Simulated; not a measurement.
System: HgI2 (charge 0, singlet). SMILES: [I][Hg][I]
Geometry: optimised at B3LYP-D3(BJ)/def2-TZVP.

Wanted: atomisation energy, in kcal/mol. Terms: atomisation electronic, to ground-state atoms; LANL2DZ with its own core potentials from Na on; def2 sets with scalar-relativistic core potentials past Kr; UHF or UKS for open shells; no dispersion term unless named; no spin-orbit coupling. First-principles rows: single points at B3LYP-D3(BJ) geometries.

```json
[
 {"species": "[I][Hg][I]", "coefficient": "-1", "E at B3LYP/LANL2DZ, Eh": "-65.60319", "E at B3LYP/def2-TZVPD, Eh": "-749.24564"},
 {"species": "Hg atom", "coefficient": "+1", "E at B3LYP/LANL2DZ, Eh": "-42.78447", "E at B3LYP/def2-TZVPD, Eh": "-153.57955"},
 {"species": "I atom", "coefficient": "+2", "E at B3LYP/LANL2DZ, Eh": "-11.36262", "E at B3LYP/def2-TZVPD, Eh": "-297.77848"}
]
```

 1 Eh = 627.5095 kcal/mol.

Compute it at each level from the table.


- B3LYP/LANL2DZ: the sum of coefficient times E is 0.09348 Eh, or 58.66 kcal/mol. Result: 58.7 kcal/mol.
- B3LYP/def2-TZVPD: the sum of coefficient times E is 0.10913 Eh, or 68.48 kcal/mol. Result: 68.5 kcal/mol.
